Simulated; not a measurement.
`S=COC=S` + `FCN[SiH3]` → `FC(C=S)N[SiH3]` + `OC=S`  (formal exchange of groups at a C–O bond)

Calculated with an electronic-structure code (gas phase, PBE0-D4/def2-TZVP geometries, no zero-point term in ΔE). CCSD(T)/CBS adds triple-zeta CCSD(T) − MP2 to the extrapolated MP2 energy (def2 sets, frozen cores). This one scheme is used for every species. Each species was taken in one conformer, which may not be the lowest.

```csv
species,CCSD(T)/def2-TZVPP energy (Eh)
`S=COC=S`,-947.81670
`FCN[SiH3]`,-485.11827
`FC(C=S)N[SiH3]`,-920.86102
`OC=S`,-512.07890
```

Work out ΔE.

ΔE = (-920.86102) + (-512.07890) − (-947.81670) − (-485.11827) = -0.00495 Eh = -0.13 eV. CCSD(T)/CBS gives -0.17 eV.

Largest T1 diagnostic among the species: 0.018.

From PBE to PBE0 (25 % exact exchange), in def2-TZVPP and without D4, ΔE moves by −0.06 eV. The D4 term adds −0.04 eV with B3LYP and −0.02 eV with PBE0; it sums over pairs of atoms, weighted by their polarisabilities, and B3LYP, whose exchange is more repulsive, gets the larger term.

B3LYP here is the variant with VWN-RPA as its local correlation; programs differ in this.

Wall times of runs on species here: PBE0-D4/def2-TZVP vibrational analysis (3 runs), 22 s to 2.4 min each. They ran on 2 threads of various AMD EPYC, Arm Neoverse and Intel Xeon processors. Shared hosts; development build.
